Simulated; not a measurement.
The cluster SiC3⁺, relaxed as a doublet with UKS PBE-D4/def2-TZVP, starting from the PBE-D4/def2-TZVP geometry of the neutral singlet. Force threshold 0.02 eV/Å.

The relaxation made no stability test and no search for a lower SCF solution. The structure comes from a short search, and lower isomers may exist.

Start:

Cartesian coordinates in Å:
```
Si 0.874 1.318 0.057
C -0.601 0.244 0.381
C 0.474 -0.436 -0.389
C -0.747 -1.126 -0.048
```

| step | energy (eV) | largest force component (eV/Å) | SCF passes |
| --- | --- | --- | --- |
| 1 | -10966.0004 | 4.654 | 23 |
| 2 | -10966.2684 | 2.433 | 27 |
| 3 | -10966.3698 | 0.560 | 26 |
| 4 | -10966.3742 | 0.069 | 23 |
| 5 (rejected) | -10966.3740 | 0.123 | 24 |
| 6 | -10966.3746 | 0.000 | 23 |

Force components are those of the run's own axes.

End:

```xyz
4

Si    0.8941    1.3483    0.0580
C    -0.6468    0.2132    0.3917
C     0.4639   -0.4891   -0.4036
C    -0.7111   -1.0725   -0.0461
```

By distances, no bond broke or formed. The bond that changes most is Si1–C3, from 1.85 to 1.94 Å (atoms count from 1).

No frequencies were taken in this run, so the end may be a saddle point.

Hardware: 4 threads of Arm Neoverse V2 on a shared host. Wall time 4.7 s.
